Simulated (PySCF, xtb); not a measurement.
C2H5ClO2Si, SMILES [SiH](O)(C(=C)Cl)O.

GFN2-xTB run with xtb at its own geometry gives an orbital gap of 4.41 eV and a dipole moment of 1.68 D.

Geometry: PBE0-D3(BJ)/def2-SVP. This is a generated structure with no PubChem entry under its InChIKey; it may be hypothetical. The values are those of a single conformer.

Problem. What does r2SCAN/def2-TZVP run with PySCF give? (The exact figures need the calculation; the answer reports its results.)

Solution. gap 5.12 eV (levels -6.67 and -1.55 eV), dipole 1.15 D.
